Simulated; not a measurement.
An input meant for Ru(C5H4Me)(CO)2(vinyl) (C10H10O2Ru) (charge 0, singlet; scaled by 1.05).

```yaml
crystal:
  periodic: [false, false, false]
  atoms:
    - {symbol: Ru, position_ang: [-0.171544, 0.144886, -0.537945]}
    - {symbol: C, position_ang: [0.980693, 0.727339, 1.509927]}
    - {symbol: C, position_ang: [2.381480, 1.438601, 1.620549]}
    - {symbol: C, position_ang: [-0.366617, 1.391418, 1.520130]}
    - {symbol: C, position_ang: [-1.436658, 0.312351, 1.501043]}
    - {symbol: C, position_ang: [-0.746032, -1.017430, 1.492552]}
    - {symbol: C, position_ang: [0.740260, -0.777216, 1.472980]}
    - {symbol: H, position_ang: [3.204439, 0.855248, 1.043137]}
    - {symbol: H, position_ang: [2.714000, 1.501622, 2.736526]}
    - {symbol: H, position_ang: [2.342184, 2.521340, 1.200599]}
    - {symbol: H, position_ang: [-0.553471, 2.527442, 1.555718]}
    - {symbol: H, position_ang: [-2.574989, 0.484027, 1.514022]}
    - {symbol: H, position_ang: [-1.266276, -2.043807, 1.456843]}
    - {symbol: H, position_ang: [1.559444, -1.586661, 1.488480]}
    - {symbol: C, position_ang: [1.337922, 0.275705, -1.760633]}
    - {symbol: O, position_ang: [2.314071, 0.363879, -2.494124]}
    - {symbol: C, position_ang: [-1.282296, 1.209939, -1.730755]}
    - {symbol: O, position_ang: [-1.992609, 1.907797, -2.443132]}
    - {symbol: C, position_ang: [-0.755644, -1.676716, -1.584265]}
    - {symbol: C, position_ang: [-1.812332, -1.914701, -2.491704]}
    - {symbol: H, position_ang: [-0.085564, -2.582892, -1.289543]}
    - {symbol: H, position_ang: [-2.521007, -1.081769, -2.871862]}
    - {symbol: H, position_ang: [-2.009476, -2.980390, -2.908524]}
basis:
  gaussian: {orbitals: def2-SVP, final_grid: {core_spheres: 20, valence_spheres: 16, degree: 47}}
total_charge: 1
magnetization: {spin_polarized: true, initial_magnetization: 2}
hamiltonian: {xc: {name: wB97}}
scf: {omitted_lower_state_checks: [starts]}
```

```sh
$ dft run in.yaml --threads 4 --pin off --events-out ev --progress --plain --max-ram 6963MiB
```

Shortened log:

```
Error: a molecule whose nuclei and cores have a total charge of 102 cannot have a net charge of 1 together with 2 unpaired electrons
```

In this input the number of unpaired electrons doesn't fit the electron count. The input was rejected before any iteration.

Cost: the calculation behind this (23 atoms in its input) lasted 0.05 s of wall time on 4 threads of Arm Neoverse V2. The host was shared, so the time is rough. The program was a development build.
